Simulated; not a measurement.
Correlation energies from several functionals, in hartree. Species: Hg+ [Xe] 4f14 5d10 6s1; Ra2+ [Rn]. Method: non-relativistic Kohn-Sham, LDA (Slater exchange, Perdew-Wang correlation), spin-polarised, spherical densities, point nucleus; computed with a radial shooting solver on a logarithmic mesh with Libxc functionals. Every spin shell is full or empty, so the densities are truly spherical. Functionals are evaluated on that one density, not self-consistently.

PW92: Hg+ -8.2784; Ra2+ -9.1253
VWN5: Hg+ -8.3123; Ra2+ -9.1614
Chachiyo: Hg+ -8.1877; Ra2+ -9.0292
PBE: Hg+ -4.8762; Ra2+ -5.3940
PBEsol: Hg+ -5.4560; Ra2+ -6.0310
LYP: Hg+ -4.3128; Ra2+ -4.7189
P86: Hg+ -5.4741; Ra2+ -6.0610
PW91: Hg+ -5.2301; Ra2+ -5.7854
AM05: Hg+ -7.8027; Ra2+ -8.6123
OP (B88): Hg+ -4.2311; Ra2+ -4.6359
TPSS: Hg+ -4.8727; Ra2+ -5.3915
revTPSS: Hg+ -4.9128; Ra2+ -5.4351
SCAN: Hg+ -4.9104; Ra2+ -5.4179
r2SCAN: Hg+ -4.9242; Ra2+ -5.4390
Tao-Mo: Hg+ -4.7676; Ra2+ -5.2768

Cost: of two timed runs behind this, the shorter needed 0.45 s of wall time and the longer 0.46 s, on one thread (processor not recorded).
